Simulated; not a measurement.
All-electron atom: At3+ in [Hg] 6p2. All-electron calculation, scalar-relativistic Kohn-Sham, r2SCAN, spin-unpolarised, spherical densities, finite nucleus; meta-GGA in the generalised Kohn-Sham scheme; Fermi nuclear charge, rms radius 5.5391 fm. Program: a radial shooting solver on a logarithmic mesh with Libxc functionals.

Unscreened Slater integrals over Kohn-Sham orbitals (eV).

integral,value
"F0(6p,6p)",10.895
"F2(6p,6p)",6.0035
"F0(6p,6s)",11.821
"G1(6p,6s)",7.4974
"F0(6p,5d)",13.239
"F2(6p,5d)",4.4293
"G1(6p,5d)",1.5586
"G3(6p,5d)",1.4020
"F0(6p,5p)",13.600
"F2(6p,5p)",3.5909
"G0(6p,5p)",0.63269
"G2(6p,5p)",0.86616
"F0(6s,6s)",13.179
"F0(6s,5d)",15.518
"G2(6s,5d)",3.0146
"F0(6s,5p)",16.090
"G1(6s,5p)",1.3347
"F0(5d,5d)",22.033
"F2(5d,5d)",11.628
"F4(5d,5d)",7.8339
"F0(5d,5p)",24.196
"F2(5d,5p)",12.456
"G1(5d,5p)",15.349
"G3(5d,5p)",9.6118
"F0(5p,5p)",27.299
"F2(5p,5p)",14.760

Derived for the open shells (J is the average intra-shell exchange parameter used in DFT+U). 6p: J = F2/5 = 1.201 eV.

Cost: the calculation behind this needed 0.15 s of wall time on one thread (processor not recorded).
